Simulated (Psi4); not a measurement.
osmium atom (Os), quintet (core potentials on Os).

The Psi4 input:
```
memory 2 GB

molecule {
0 5
Os    0.00000000    0.00000000    0.00000000
}

set {
  basis def2-tzvpd
  reference uks
}

energy('cam-b3lyp')
print_variables()
```

**Question.** What is the computed total energy (CAM-B3LYP/def2-TZVPD (Psi4))?

**Answer.** -90.458329 Ha

**Question.** What is the computed <S^2> (CAM-B3LYP/def2-TZVPD)?

**Answer.** 6.003

**Question.** Give the number of basis functions at the level CAM-B3LYP/def2-TZVPD.

**Answer.** 43

These values belong to the state on which the SCF converged, which isn't shown to be the lowest.
